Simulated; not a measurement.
`C[O][Al]([CH3])[F]` + CH₃NH₂ → `C[NH][Al]([CH3])[F]` + CH₃OH at 700 K and 1 bar (ligand exchange at the Al–O bond).

Computed with an electronic-structure code on PBE0-D4/def2-TZVP structures; ΔE is electronic, products minus reactants. CCSD(T)/CBS is the MP2 limit (def2-TZVPP, def2-QZVPP) plus CCSD(T) − MP2 in def2-TZVPP, frozen cores. This one scheme is used for every species. One conformer a species, not always the lowest.

| species | CCSD(T)/CBS energy (Eh) | H − E (kJ/mol) | S (J/(mol·K)) |
| --- | --- | --- | --- |
| `C[O][Al]([CH3])[F]` | -496.83409 | 292.5 | 494.3 |
| CH₃NH₂ | -95.75281 | 207.6 | 296.6 |
| `C[NH][Al]([CH3])[F]` | -476.95256 | 328.7 | 494.2 |
| CH₃OH | -115.61712 | 170.8 | 288.5 |

H − E and S are ideal-gas, rigid-rotor, harmonic terms from PBE0-D4/def2-TZVP, for one conformer and one mirror image of each species. 1 Eh = 2625.50 kJ/mol, R = 8.31446 J/(mol·K).

Problem. By hand: ΔE, ΔH, ΔS and ΔG.

Solution. ΔE = (-476.95256) + (-115.61712) − (-496.83409) − (-95.75281) = 0.01722 Eh = 45.2 kJ/mol. Δ(H − E) = 328.7 + 170.8 − 292.5 − 207.6 = -0.6, so ΔH = 44.6 kJ/mol. ΔS = 494.2 + 288.5 − 494.3 − 296.6 = -8.2 J/(mol·K). ΔG = 44.6 − 700 × (-8.2)/1000 = 50.3 kJ/mol.

Problem. By hand: the equilibrium constant, and the temperature at which ΔG would vanish if ΔH and ΔS stayed fixed.

Solution. log₁₀ K = −ΔG/(RT ln 10) = -3.8. ΔH and −TΔS have one sign here, so there is no such temperature.

The number of gas molecules stays the same, so ΔS is small and ΔH decides. A doubt of 5 kJ/mol in ΔE shifts log₁₀ K by 0.4 here. Other conformers and mirror images would add mixing entropy, several J/(mol·K) or more a flexible species. Modes under 60 cm⁻¹, often nearly free rotors, make the harmonic entropy too high. These are equilibria of isolated gas molecules and say nothing of rates. Largest T1 diagnostic: 0.012 (customary marks: 0.02 for closed shells, 0.045 for open ones).

ΔS is within the doubt of such terms, so its sign, and with it that verdict, could turn.

Wall-clock times of runs on species here (6 to 12 atoms): PBE0-D4/def2-TZVPP single point (4 runs), 1 to 1.9 s each on 2 to 4 threads; MP2/def2-QZVPP single point (3 runs), 4.9 to 14 s each on 2 to 4 threads; PBE0-D4/def2-TZVP relaxation (4 runs), 4.4 to 46 s each on 2 to 4 threads; CCSD(T)/def2-TZVPP single point (4 runs), 6.5 s to 1.8 min each on 2 to 4 threads; PBE0-D4/def2-TZVP vibrational analysis (4 runs), 25 s to 1.7 min each on 2 to 4 threads; CCSD(T)/def2-QZVPP single point, 87 s on 2 threads. They ran on AMD EPYC 9R45 or Arm Neoverse V2 (where recorded). Some hosts were shared, and the program was a development build.
